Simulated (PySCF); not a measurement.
Species: CH9ClSi3.
Bonds: C1–Si2, Si2–Si3, Si3–Si4, Si4–Cl5. Hydrogens: H6, H7, H8 on C1; H9, H10 on Si2; H11, H12 on Si3; H13, H14 on Si4.

The same species was optimised twice, with GFN2-xTB and with PBE0-D3(BJ)/def2-SVP (PySCF), and the same property calculations (PySCF, gas phase) were run on both structures.

```
         coordinate  GFN2-xTB  PBE0-D3(BJ)/def2-SVP  change
        Si4–Cl5 (Å)     2.040                 2.090  +0.050
        Si4–H13 (Å)     1.466                 1.494  +0.028
        Si4–H14 (Å)     1.464                 1.492  +0.028
        Si2–H10 (Å)     1.471                 1.498  +0.027
         Si2–H9 (Å)     1.470                 1.495  +0.025
        Si3–H12 (Å)     1.474                 1.499  +0.025
        Si3–H11 (Å)     1.473                 1.497  +0.024
        Si2–Si3 (Å)     2.328                 2.350  +0.022
        Si3–Si4 (Å)     2.320                 2.341  +0.021
         C1–Si2 (Å)     1.900                 1.883  -0.017
          C1–H7 (Å)     1.086                 1.101  +0.015
          C1–H6 (Å)     1.087                 1.101  +0.014
          C1–H8 (Å)     1.087                 1.101  +0.014
    Si2–Si3–Si4 (°)     115.9                 106.0    -9.9
    H11–Si3–H12 (°)     103.2                 108.5    +5.3
     Si3–Si2–H9 (°)     112.7                 107.9    -4.8
    Si3–Si2–H10 (°)     113.1                 109.2    -3.9
    H13–Si4–H14 (°)     105.6                 108.8    +3.2
    Si3–Si4–H13 (°)     114.4                 111.3    -3.1
    Cl5–Si4–H14 (°)     104.8                 107.7    +2.9
      C1–Si2–H9 (°)     107.9                 110.8    +2.9
 C1–Si2–Si3–Si4 (°)        30                    41     +11
Si2–Si3–Si4–Cl5 (°)        42                    44      +2
```

Rotational constants: A = 2413, B = 1081, C = 855.7 MHz (GFN2-xTB) against A = 2240, B = 1174, C = 926.6 MHz (PBE0-D3(BJ)/def2-SVP). Point groups within 0.08 Å: C1 and C1.

On the GFN2-xTB structure: lowest singlet, TDDFT (eV) 6.06 [B3LYP/def2-SVPD]; lowest triplet, Tamm–Dancoff (eV) 5.43 [B3LYP/def2-SVPD]; isotropic polarisability (au) 112.9 [B3LYP/def2-SVPD]; HOMO (eV) -7.96 [B3LYP/def2-SVPD]; LUMO (eV) -1.02 [B3LYP/def2-SVPD]; dipole (D) 1.33 [B3LYP/def2-SVPD]; HOMO (eV) -8.24 [PBE0/pcSseg-1]; LUMO (eV) -0.86 [PBE0/pcSseg-1]; dipole (D) 1.50 [PBE0/pcSseg-1]; GIAO shielding of C1 (ppm) 195.3 [PBE0/pcSseg-1]; GIAO shielding of Si2 (ppm) 425.9 [PBE0/pcSseg-1]; GIAO shielding of Si3 (ppm) 474.0 [PBE0/pcSseg-1]; GIAO shielding of Si4 (ppm) 376.5 [PBE0/pcSseg-1]; GIAO shielding of Cl5 (ppm) 1048.6 [PBE0/pcSseg-1].

Problem. What do these properties become on the PBE0-D3(BJ)/def2-SVP structure?

Solution. 
| property | level | on GFN2-xTB | on PBE0-D3(BJ)/def2-SVP | change |
| --- | --- | --- | --- | --- |
| lowest singlet, TDDFT (eV) | B3LYP/def2-SVPD | 6.06 | 5.85 | -0.21 |
| lowest triplet, Tamm–Dancoff (eV) | B3LYP/def2-SVPD | 5.43 | 5.31 | -0.12 |
| isotropic polarisability (au) | B3LYP/def2-SVPD | 112.9 | 115.2 | +2.3 |
| HOMO (eV) | B3LYP/def2-SVPD | -7.96 | -7.65 | +0.31 |
| LUMO (eV) | B3LYP/def2-SVPD | -1.02 | -0.88 | +0.14 |
| dipole (D) | B3LYP/def2-SVPD | 1.33 | 1.51 | +0.18 |
| energy, GFN2-xTB geometry as zero (kcal/mol) | B3LYP/def2-SVPD | 0.0 | -3.7 | -3.7 |
| HOMO (eV) | PBE0/pcSseg-1 | -8.24 | -7.95 | +0.29 |
| LUMO (eV) | PBE0/pcSseg-1 | -0.86 | -0.67 | +0.19 |
| dipole (D) | PBE0/pcSseg-1 | 1.50 | 1.69 | +0.19 |
| energy, GFN2-xTB geometry as zero (kcal/mol) | PBE0/pcSseg-1 | 0.0 | -3.2 | -3.2 |
| GIAO shielding of C1 (ppm) | PBE0/pcSseg-1 | 195.3 | 193.7 | -1.6 |
| GIAO shielding of Si2 (ppm) | PBE0/pcSseg-1 | 425.9 | 423.2 | -2.7 |
| GIAO shielding of Si3 (ppm) | PBE0/pcSseg-1 | 474.0 | 460.2 | -13.8 |
| GIAO shielding of Si4 (ppm) | PBE0/pcSseg-1 | 376.5 | 366.9 | -9.6 |
| GIAO shielding of Cl5 (ppm) | PBE0/pcSseg-1 | 1048.6 | 1034.8 | -13.8 |

The heavy atoms differ by 0.155 Å rms after alignment. Among all bonds Si4–Cl5 changes most (+0.050 Å). Changes are differences of the printed values. Neither structure is proved a minimum here.

Shape of the structure used: `[CH3:1][SiH2:2][SiH2:3][SiH2:4][Cl:5]`: C1–Si2–Si3–Si4 41°, Si2–Si3–Si4–Cl5 44°.

Wall times with 14 atoms in the input: PBE0/pcSseg-1 NMR shielding (2 runs), 17 to 45 s each; PBE0-D3(BJ)/def2-SVP geometry optimisation, 67 s; TDDFT B3LYP/def2-SVPD (2 runs), 48 s to 2.3 min each. They ran on one thread of Arm Neoverse N1 or Arm Neoverse V2. Each time covers all that its run computed. The hosts were shared, so the times are rough.
